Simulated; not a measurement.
C₃H₁₀AsCu⁺, that is Cu(AsMe3)H with one electron fewer. Total charge 1; doublet. Geometry PBE-D4/def2-SVP, that of the neutral singlet.

```xyz
15

Cu   -1.559    2.113   -0.703
As   -0.233    0.322   -0.105
C     0.149    0.073    1.806
C    -0.883   -1.471   -0.577
C     1.586    0.249   -0.845
H     0.787   -0.819    1.966
H    -0.805   -0.049    2.353
H     0.663    0.973    2.193
H    -1.867   -1.637   -0.098
H    -1.012   -1.533   -1.674
H    -0.169   -2.249   -0.241
H     1.526    0.236   -1.951
H     2.141    1.155   -0.534
H     2.119   -0.654   -0.490
H    -2.441    3.291   -1.099
```

(1) Estimate the α-spin orbital energies around the gap (eV) with PBE-D4/def2-TZVP, PBE0-D4/def2-TZVP.

Answers

(1) 
```tsv
orbital	PBE-D4/def2-TZVP	PBE0-D4/def2-TZVP
HOMO−5	-12.49	-15.31
HOMO−4	-12.49	-15.26
HOMO−3	-12.34	-14.07
HOMO−2	-12.34	-13.59
HOMO−1	-12.30	-13.59
HOMO	-11.94	-13.03
LUMO	-5.85	-5.03
LUMO+1	-5.85	-5.03
LUMO+2	-5.18	-4.28
LUMO+3	-3.61	-2.79
LUMO+4	-3.05	-2.09
LUMO+5	-3.05	-2.08
β HOMO	-11.66	-12.68
β LUMO	-11.13	-9.89
```

Wall-clock times with 15 atoms in the input: PBE-D4/def2-TZVP single point, 4.5 s; PBE0-D4/def2-TZVP single point, 10 s. They ran on 4 threads of Intel Xeon at 2.6 GHz. The times give a sense of scale, and aren't a controlled comparison. The hosts were shared, so the times are rough. The program was a development build.
